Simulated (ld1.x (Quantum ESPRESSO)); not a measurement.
**PBE ultrasoft dataset for copper (Cu), scalar-relativistic all-electron reference.**

- Element: copper
- Generator: ld1.x (Quantum ESPRESSO) 7.5
- Type: ultrasoft
- Functional: PBE
- Relativity: scalar-relativistic
- Frozen core: [Ne]
- Valence charge: 19
- Reference configuration: 3s2 3p6 3d10 4s1 4p0
- Partial waves: 3s (bound): rcut 1.20, rcutus 1.45 bohr; 4s (bound): rcut 1.20, rcutus 1.45 bohr; 3p (bound): rcut 1.30, rcutus 1.45 bohr; 4p (bound, empty): rcut 1.30, rcutus 1.45 bohr; 3d (bound): rcut 1.25, rcutus 1.65 bohr; 3d channel at 0.35 Ry: rcut 1.25, rcutus 1.65 bohr
- Local potential: all-electron potential smoothed inside 1.20 bohr (lloc = -1)
- Core correction: a·sin(br)/r model core, default radius (core density twice the valence density)
- Augmentation charge: PSQ, radius 0.90 bohr

All-electron outer shells of the reference configuration (PBE, scalar-relativistic, ld1.x):

```csv
shell,level (eV),outermost node (bohr),outermost maximum (bohr)
2s,-1062.47,0.07,0.20
2p,-916.98,–,0.16
3s,-114.70,0.29,0.61
3p,-72.14,0.26,0.62
3d,-5.04,–,0.60
4s,-4.61,0.89,2.27
4p,-0.70,0.97,3.65
```

Q: Does the generator finish with these settings?

A: Yes, a potential is produced and its reference levels are reproduced.

Q: Is the overlap operator S = 1 + Σ q|β⟩⟨β| positive definite (Bessel basis up to 400 Ry)?

A: No: its lowest eigenvalue is -0.095, in the s channel, so the generalised eigenproblem breaks down once the basis is large enough.

Its largest configuration-test error is -13 meV (3s2 3p6 3d10 4s0 4p0). Test run stopped at test 6 of 7 (negative rho), 3 before it not solved. Not counted: 3s2 3p6 3d9 4s0 4p0 (solver errors, printed error -4257 eV); 3s2 3p6 3d8 4s0 4p0 (solver errors, printed error -3857 eV); 3s2 3p6 3d7 4s0 4p0 (solver errors, printed error -3495 eV).

The ghost test of this file was not conclusive. Its overlap operator is not positive definite in a basis up to 400 Ry (lowest eigenvalue s -0.10, p -0.02), so the file is unfit for use: the generalised eigenproblem breaks down once the basis is large enough, and its test numbers describe a broken file.

Cost: the calculation behind this needed 4.1 s of wall time on one thread (processor not recorded).
